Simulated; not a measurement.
Reactions of CH$_{7}$BSeSi, SMILES `C[Se]B[SiH3]`.

Calculated with an electronic-structure code (gas phase, PBE0-D4/def2-TZVP geometries, no zero-point term in ΔE). CCSD(T)/CBS is the MP2 limit (def2-TZVPP, def2-QZVPP) plus CCSD(T) − MP2 in def2-TZVPP, frozen cores. This one scheme is used for every species. Functionals use def2-TZVPP. For Se outer-core shells are correlated without core-valence functions, which leaves a few kJ/mol of doubt a bond. Scalar relativity is left out up to krypton. Each species was taken in one conformer, which may not be the lowest.

| reaction | B2PLYP (kJ/mol) | CCSD(T)/CBS(def2) (kJ/mol) |
| --- | --- | --- |
| `C[Se]B[SiH3]` + `OC(F)F` → `FC(F)O[SiH3]` + `B[Se]C` | -91 | -86 |
| `C[Se]B[SiH3]` + NH₃ → `N[SiH3]` + `B[Se]C` | -54 | -47 |
| `C[Se]B[SiH3]` + CH₃SH → `CSB[SiH3]` + `C[SeH]` | -7 | -3 |
| `C[Se]B[SiH3]` + `C[SiH2]F` → `C[SiH](F)B[SiH3]` + `C[SeH]` | 132 | 133 |
| `C[Se]B[SiH3]` + `CBF` → `C[Se]BF` + `CB[SiH3]` | 44 | 46 |
| `C[Se]B[SiH3]` + `N=C=CN` → `N=C=CNB[SiH3]` + `C[SeH]` | -53 | -46 |
| `C[Se]B[SiH3]` + `F[SiH](F)S` → `F[SiH](F)S[SiH3]` + `B[Se]C` | -69 | -69 |
| `C[Se]B[SiH3]` + `C[SiH2]O` → `C[SiH2]OB[SiH3]` + `C[SeH]` | -30 | -22 |
| `C[Se]B[SiH3]` + `BC[SiH2]S` → `BC[SiH2]S[SiH3]` + `B[Se]C` | -64 | -70 |
| `C[Se]B[SiH3]` + `BO` → `BOB[SiH3]` + `C[SeH]` | 5 | 12 |

Largest T1 diagnostic: 0.016, for `N=C=CNB[SiH3]`.

Wall-clock times of runs on species here (4 to 14 atoms): PBE0-D4/def2-TZVPP single point (24 runs), 0.35 to 6 s each; PBE0-D4/def2-TZVP vibrational analysis (21 runs), 7.5 s to 3.5 min each. They ran on 2 to 4 threads of various AMD EPYC, Arm Neoverse and Intel Xeon processors (where recorded). Some hosts were shared, and the program was a development build.
